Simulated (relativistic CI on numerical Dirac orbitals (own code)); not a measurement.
# Am90+: computed level list

Calculated at this level of theory: Dirac-Coulomb-Breit CI, orbitals from a KLI potential per configuration, model QED, unscaled Slater integrals (own radial code, finite nucleus).

Configurations in the expansion (outside the closed core 1s2): 2s2 2p, 2s 2p2, 2p3, 2s2 3s, 2s2 3p, 2p2 3s, 2s2 3d, 2p2 3p, 2p2 3d, 2s 2p 3s, 2s 2p 3p, 2s 2p 3d, 2s2 4s, 2s2 4p, 2s2 4d, 2s2 4f. Levels of other configurations are missing.

The lowest level is 2s2 2p 2P°_1/2, with 100 % of that term; Hund's rules for 2s2 2p give 2P° with J = 1/2, in agreement.

| No. | Configuration | Term | J | E (eV) | % | Next component (%) | jj configuration (%) |
| --- | --- | --- | --- | --- | --- | --- | --- |
| 1 | 2s2 2p | 2P° | 1/2 | 0.0 | 100 |  | 2p1/2 (100) |
| 2 | 2s 2p2(3P) | 4P | 1/2 | 433.6 | 46 | 33 2S | 2s 2p1/2^2 (100) |
| 3 | 2s2 2p | 2P° | 3/2 | 4794.2 | 99 | 1 2p3 2P° | 2p3/2 (99) |
| 4 | 2s 2p2(3P) | 4P | 3/2 | 5101.3 | 89 | 8 2D | 2s 2p1/2 2p3/2 (100) |
| 5 | 2s 2p2(1D) | 2D | 5/2 | 5144.2 | 65 | 35 4P | 2s 2p1/2 2p3/2 (100) |
| 6 | 2s 2p2(1D) | 2D | 3/2 | 5256.2 | 60 | 39 2P | 2s 2p1/2 2p3/2 (100) |
| 7 | 2s 2p2(3P) | 2P | 1/2 | 5257.1 | 67 | 32 4P | 2s 2p1/2 2p3/2 (100) |
| 8 | 2p3 | 2P° | 3/2 | 5697.3 | 49 | 27 2D° | 2p3/2 (99) |
| 9 | 2s 2p2(3P) | 4P | 5/2 | 9915.2 | 65 | 35 2D | 2s 2p3/2^2 (100) |
| 10 | 2s 2p2(1S) | 2S | 1/2 | 10073.3 | 67 | 21 4P | 2s 2p3/2^2 (100) |
| 11 | 2s 2p2(3P) | 2P | 3/2 | 10074.2 | 57 | 33 2D | 2s 2p3/2^2 (100) |
| 12 | 2p3 | 4S° | 3/2 | 10416.5 | 56 | 44 2D° | 2p1/2 2p3/2^2 (100) |
| 13 | 2p3 | 2D° | 5/2 | 10436.3 | 100 |  | 2p1/2 2p3/2^2 (100) |
| 14 | 2p3 | 2P° | 1/2 | 10524.0 | 100 |  | 2p1/2 2p3/2^2 (100) |
| 15 | 2p3 | 2P° | 3/2 | 15277.5 | 50 | 28 2D° | 2p3/2^3 (100) |
| 16 | 2s2 3s | 2S | 1/2 | 19593.9 | 98 | 1 2p2 3s 2S | 3s (98) |
| 17 | 2s2 3p | 2P° | 1/2 | 19729.9 | 97 | 1 2s 2p 3s 2P° | 3p1/2 (97) |
| 18 | 2s 2p 3s | 4P° | 1/2 | 19884.6 | 86 | 13 2P° | 2s 2p1/2 3s (99) |
| 19 | 2s 2p 3s | 4P° | 3/2 | 19918.4 | 57 | 43 2P° | 2s 2p1/2 3s (100) |
| 20 | 2s 2p 3s | 2P° | 1/2 | 19970.8 | 96 | 3 4P° | 2s 2p1/2 3s (99) |
| 21 | 2s 2p 3p | 4D | 1/2 | 19998.0 | 72 | 22 2P | 2s 2p1/2 3p1/2 (100) |
| 22 | 2s 2p 3p | 4D | 3/2 | 20030.8 | 38 | 36 2D | 2s 2p1/2 3p1/2 (100) |
| 23 | 2s 2p 3p | 4P | 1/2 | 20110.4 | 44 | 32 2S | 2s 2p1/2 3p1/2 (99) |
| 24 | 2p2(3P) 3s | 4P | 1/2 | 20390.8 | 44 | 32 2S | 2p1/2^2 3s (98) |
| 25 | 2p2(1S) 3p | 2P° | 1/2 | 20493.0 | 47 | 37 4D° | 2p1/2^2 3p1/2 (98) |
| 26 | 2s2 3p | 2P° | 3/2 | 21146.6 | 99 | 1 2p2 3p 2P° | 3p3/2 (99) |
| 27 | 2s2 3d | 2D | 3/2 | 21219.9 | 98 | 1 2p2 3d 2D | 3d3/2 (98) |
| 28 | 2s 2p 3p | 4P | 3/2 | 21435.9 | 32 | 26 4D | 2s 2p1/2 3p3/2 (100) |
| 29 | 2s 2p 3p | 2D | 5/2 | 21471.4 | 42 | 40 4D | 2s 2p1/2 3p3/2 (98) |
| 30 | 2s 2p 3p | 2D | 3/2 | 21480.8 | 41 | 26 2P | 2s 2p1/2 3p3/2 (100) |
| 31 | 2s 2p 3p | 2P | 1/2 | 21485.1 | 45 | 29 2S | 2s 2p1/2 3p3/2 (100) |
| 32 | 2s 2p 3d | 4F° | 3/2 | 21495.8 | 67 | 17 2D° | 2s 2p1/2 3d3/2 (100) |
| 33 | 2s 2p 3d | 2F° | 5/2 | 21532.8 | 38 | 36 4F° | 2s 2p1/2 3d3/2 (100) |
| 34 | 2s 2p 3d | 2P° | 3/2 | 21553.1 | 30 | 27 2D° | 2s 2p1/2 3d3/2 (100) |
| 35 | 2s 2p 3d | 4D° | 1/2 | 21558.2 | 51 | 43 2P° | 2s 2p1/2 3d3/2 (100) |
| 36 | 2s2 3d | 2D | 5/2 | 21562.5 | 97 | 1 2s 2p 3p 4D | 3d5/2 (97) |
| 37 | 2s 2p 3d | 4P° | 5/2 | 21844.3 | 32 | 31 4D° | 2s 2p1/2 3d5/2 (100) |
| 38 | 2s 2p 3d | 2F° | 7/2 | 21880.0 | 43 | 34 4F° | 2s 2p1/2 3d5/2 (100) |
| 39 | 2s 2p 3d | 2P° | 3/2 | 21890.3 | 32 | 27 2D° | 2s 2p1/2 3d5/2 (80) |
| 40 | 2s 2p 3d | 2F° | 5/2 | 21894.7 | 44 | 28 2D° | 2s 2p1/2 3d5/2 (100) |
| 41 | 2p2(1S) 3p | 2P° | 3/2 | 21938.8 | 29 | 15 4D° | 2p1/2^2 3p3/2 (79) |
| 42 | 2p2(1S) 3d | 2D | 3/2 | 21985.3 | 43 | 31 4F | 2p1/2^2 3d3/2 (99) |
| 43 | 2p2(1S) 3d | 2D | 5/2 | 22336.1 | 37 | 17 4D | 2p1/2^2 3d5/2 (99) |
| 44 | 2s 2p 3s | 4P° | 5/2 | 24696.2 | 100 |  | 2s 2p3/2 3s (100) |
| 45 | 2s 2p 3s | 2P° | 3/2 | 24738.5 | 74 | 26 4P° | 2s 2p3/2 3s (100) |

Energies count from the lowest computed level; ° marks odd parity. Percentages are summed over parent terms; the parents shown are those of the largest component, closed shells are left out there. Filled j subshells are mostly left out of the jj labels.

The mean weight of the leading LS term, summed over parents, in these 45 levels is 63 %, and that of the leading jj configuration (from the same eigenvectors) 99 %, so the LS labels are nominal.

At this charge energies of transitions that change n are usually good to better than 1 %, and those within a shell (Δn = 0) to a few per cent.

LS names give the leading component of a level, which can be under half, so a name can repeat, a term be missing and a line seem to break the LS rules.

The run behind this took 0.6 s of wall time on one thread (processor not recorded).
